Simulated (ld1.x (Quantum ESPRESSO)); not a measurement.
**Sm (Z = 62): PAW pseudisation with PBE, scalar-relativistic reference atom.**

samarium, PAW, made with ld1.x (Quantum ESPRESSO) 7.5 (PBE, scalar-relativistic). Core [Kr], reference 4d10 4f6 5s2 5p6 5d1 6s1 6p0. Waves: 5s (bound): rcut 2.15, rcutus 2.35 bohr; 6s (bound): rcut 2.15, rcutus 2.35 bohr; 5p (bound): rcut 2.40, rcutus 2.85 bohr; 6p (bound, empty): rcut 2.40, rcutus 2.85 bohr; 4d (bound): rcut 1.20, rcutus 1.30 bohr; 5d (bound): rcut 1.20, rcutus 1.30 bohr; 4f (bound): rcut 1.10, rcutus 1.35 bohr; 4f channel at 1.95 Ry: rcut 1.10, rcutus 1.35 bohr. Local part: all-electron potential smoothed inside 1.30 bohr (lloc = -2). Core correction: Bessel-smoothed model core, default radius (core density twice the valence density). Augmentation charge: BESSEL, radius 1.00 bohr.

All-electron outer shells of the reference configuration (PBE, scalar-relativistic, ld1.x):

| shell | level (eV) | outermost node (bohr) | outermost maximum (bohr) |
| --- | --- | --- | --- |
| 4s | -331.13 | 0.30 | 0.54 |
| 4p | -246.51 | 0.30 | 0.56 |
| 4d | -127.82 | 0.28 | 0.59 |
| 5s | -42.17 | 0.69 | 1.27 |
| 5p | -22.21 | 0.73 | 1.43 |
| 6s | -3.22 | 1.71 | 3.75 |
| 4f | -1.47 | – | 0.61 |
| 5d | -1.13 | 0.84 | 2.25 |
| 6p | -1.06 | 2.08 | 5.26 |

**Question.** Does the generator finish with these settings?

**Answer.** Yes, a potential is produced and its reference levels are reproduced.

**Question.** Is the overlap operator S = 1 + Σ q|β⟩⟨β| positive definite (Bessel basis up to 400 Ry)?

**Answer.** No: its lowest eigenvalue is -0.301, in the p channel, so the generalised eigenproblem breaks down once the basis is large enough.

Its largest configuration-test error is -22 meV (4d10 4f6 5s2 5p6 5d0 6s2 6p0). Test run stopped at test 4 of 7 (negative rho).

The ghost test of this file was not conclusive. Its overlap operator is not positive definite in a basis up to 400 Ry (lowest eigenvalue p -0.30), so the file is unfit for use: the generalised eigenproblem breaks down once the basis is large enough, and its test numbers describe a broken file.

Run time: the run behind this took 3.7 s of wall time on one thread (processor not recorded).
